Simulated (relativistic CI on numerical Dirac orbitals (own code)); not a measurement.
**Rf XXXI: q coefficients and field-shift factors**

Calculated at this level of theory: Dirac-Coulomb-Breit CI, separate exchange-only KLI orbitals for each configuration, derivatives by finite differences, unscaled Slater integrals, QED left out (own radial code, finite nucleus).

Configurations in the expansion (outside the closed core [Kr] 4d10 4f14): 5s2.5p6.5d6, 5s2.5p6.5d5.5f, 5s2.5p4.5d8, 5s2.5p6.5d5.6s, 5s.5p6.5d7, 5s2.5p6.5d4.6s2, 5p6.5d8, 5s.5p6.5d6.6s. Levels of other configurations are missing.

With x = (α/α₀)² − 1 an excitation energy changes as ω = ω₀ + qx; K = 2q/ω₀ is the relative enhancement. Terms are leading LS components, so labels can repeat. The field-shift factor is F = δν/δ⟨r²⟩ for the transition from the lowest level.

Lowest level 5s2.5p6.5d6 3F_4.

| Level | ω₀ (cm⁻¹) | q (cm⁻¹) | K | F (GHz/fm²) |
| --- | --- | --- | --- | --- |
| 5s2.5p6.5d6 3P_2 | 15969 | 1589 | 0.199 | -2.4 |
| 5s2.5p6.5d6 3P_0 | 56760 | 9154 | 0.323 | 4.12 |
| 5s2.5p6.5d6 5D_3 | 172442 | 195100 | 2.26 | 42.8 |
| 5s2.5p6.5d6 5D_4 | 177208 | 190100 | 2.15 | 42.9 |
| 5s2.5p6.5d6 5D_1 | 182182 | 195200 | 2.14 | 43.4 |
| 5s2.5p6.5d6 3G_5 | 199131 | 190400 | 1.91 | 43.3 |
| 5s2.5p6.5d6 3H_6 | 201926 | 190200 | 1.88 | 43.5 |
| 5s2.5p6.5d6 3F_2 | 210711 | 192600 | 1.83 | 39.4 |
| 5s2.5p6.5d6 3D_3 | 215561 | 192900 | 1.79 | 44.8 |
| 5s2.5p6.5d6 3P_0 | 234149 | 189100 | 1.61 | 44.8 |
| 5s2.5p6.5d6 3P_1 | 245170 | 195600 | 1.6 | 45.4 |
| 5s2.5p6.5d6 3D_2 | 247847 | 199700 | 1.61 | 46.9 |
| 5s2.5p6.5d6 1G_4 | 248651 | 195600 | 1.57 | 45.7 |

At this charge energies of transitions that change n are usually good to better than 1 %, and those within a shell (Δn = 0) to a few per cent. Terms inside the open d or f shell come out 10 to 20 % too wide with unscaled integrals.
